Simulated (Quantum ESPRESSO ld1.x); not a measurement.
Values are calculated unless marked as measured or tabulated.
Th XI, 80 electrons, occupied as [Hg]. Level of theory: scalar-relativistic Kohn-Sham, LDA (Slater exchange, Perdew-Zunger correlation), spin-polarised, spherical densities, point nucleus (ld1.x of Quantum ESPRESSO 7.5).

Radial electron density D(r) = 4 pi r^2 rho(r):

r (bohr)  D(r) (e/bohr)
0.002654          63.67
0.003539          83.51
0.004683          103.3
0.006246          120.3
0.008264          128.7
0.01102           126.3
0.0147            117.0
0.01945           114.3
0.02594           131.9
0.03433           162.4
0.04578           175.1
0.06058           153.7
0.0808            139.4
0.1069            161.9
0.1426            156.9
0.1887            109.7
0.2516            108.8
0.3329            115.3
0.4441            68.46
0.5875            39.33
0.7836            32.22
1.037             18.32
1.383             6.415
1.83              1.469
2.44             0.1356
3.229          0.003521

D(r) has 4 maxima, at r = 0.00895, 0.0436, 0.122, 0.302 bohr, and minima at 0.0180, 0.0770, 0.216 bohr, inside which lie 1.85, 10.84, 30.09 electrons.

Time and hardware: the calculation behind this took 1.7 s on one thread (processor not recorded).
